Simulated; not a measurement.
Kinetic energies: the exact non-interacting value of the Kohn-Sham orbitals and orbital-free approximations, as 100 (|E| - |E exact|)/|E exact|, negative where the magnitude is too small. Species: Hg [Hg]; He [He]; Te4+ [Kr] 4d10 5s2; Yb [Xe] 4f14 6s2. Method: non-relativistic Kohn-Sham, PBE, spin-polarised, spherical densities, point nucleus; computed with a radial shooting solver on a logarithmic mesh with Libxc functionals. Every spin shell is full or empty, so the densities are truly spherical. Functionals are evaluated on that one density, not self-consistently.

functional	Hg	He	Te4+	Yb
exact (hartree)	18408.3	2.85595	6608.06	13391.6
Thomas-Fermi	-4.62	-11.25	-5.24	-4.89
TF + vW/9	-0.69	-0.13	-0.67	-0.77
TF + vW/5	+2.46	+8.75	+2.98	+2.53
LC94	+0.02	-0.44	+0.07	-0.05
APBEK	+0.04	-0.51	+0.12	-0.02
Perdew 92	-0.68	-0.11	-0.66	-0.76
Pearson	-0.84	-4.91	-0.91	-0.94
PG1	+12.40	+51.16	+14.86	+13.02
DePristo-Kress	-0.20	-0.41	-0.10	-0.26

Timing: 4 timed runs behind this needed 0.12 to 0.46 s of wall time each, on one thread (processor not recorded).
